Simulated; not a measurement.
Program: an electronic-structure code.

input.yaml

```yaml
accuracy: low
crystal:
  lattice:
    - [7.991658, 0.0, 0.0]
    - [0.0, 7.991658, 0.0]
    - [0.0, 0.0, 7.991658]
  atoms:
    - { symbol: "N", position: [0.43104243, 0.91109921, 0.87833341] }
    - { symbol: "N", position: [0.43063409, 0.77754905, 0.83101928] }
    - { symbol: "N", position: [1.0556426, 0.01770377, 0.1013828] }
    - { symbol: "N", position: [0.95577102, -0.0223281, 0.02021935] }
    - { symbol: "N", position: [0.36421343, 0.2682136, 0.18375155] }
    - { symbol: "N", position: [0.3997117, 0.36924563, 0.08668326] }
    - { symbol: "N", position: [0.7144051, 0.21445867, 0.7731222] }
    - { symbol: "N", position: [0.77878867, 0.16025337, 0.66310378] }
    - { symbol: "N", position: [0.79363187, 0.02332336, 0.41753275] }
    - { symbol: "N", position: [0.81563429, -0.10989445, 0.44193162] }
    - { symbol: "N", position: [1.0192546, 0.57293963, 0.16791204] }
    - { symbol: "N", position: [0.89009971, 0.54883592, 0.20409493] }
    - { symbol: "N", position: [0.13765608, 0.35870206, 0.78607049] }
    - { symbol: "N", position: [0.05543374, 0.45635758, 0.72875677] }
    - { symbol: "N", position: [0.40568058, 0.66605145, 0.48535668] }
    - { symbol: "N", position: [0.47393062, 0.63443953, 0.37067223] }
basis:
  ecutwfc: 420.0
kpoints:
  mp_grid: { grid: [1, 1, 1] }
hamiltonian:
  xc: pbe
  dispersion: d3bj
scf:
  occupations: { method: fermi_dirac, width: 0.02 }
  lower_state_search: "off"
  max_iter: 53
md:
  timestep: 4
  n_steps: 25
  ensemble: nve
  temperature: 1500.0
  initial_velocities: maxwell_boltzmann
  seed: 482705
  dt: 0.5
```

Run as:

```bash
$ dft run input.yaml --threads 1 --pin off --max-ram 3072MiB --backend cpu --events-out ev --progress --plain --runs-dir out
```

Does this input run?

The program refused the input.

```
Error: YAML parse error: error: line 42 column 3: unknown field `dt`, expected one of timestep, n_steps, ensemble, temperature, temperature_schedule, friction, pressure, stress_2d, fix_cell, beads, quantum_up_to, nose_hoover, initial_velocities, initial_site_velocities, seed, constraints, density_extrapolation, masses
  --> <input>:42:3
   |
40 |   initial_velocities: maxwell_boltzmann
41 |   seed: 482705
42 |   dt: 0.5
   |   ^ unknown field `dt`, expected one of timestep, n_steps, ensemble, temperature, temperature_schedule, friction, pressure, stress_2d, fix_cell, beads, quantum_up_to, nose_hoover, initial_velocities, initial_site_velocities, seed, constraints, density_extrapolation, masses
43 | checkpoint: { write: ck, compress: false, write_wavefunctions: fals…
```

The PBE-D3(BJ) dynamics run behind this (16 atoms in its input) lasted 0.02 s of wall time on one thread of Arm Neoverse V2. The host was shared, and the program was a development build.
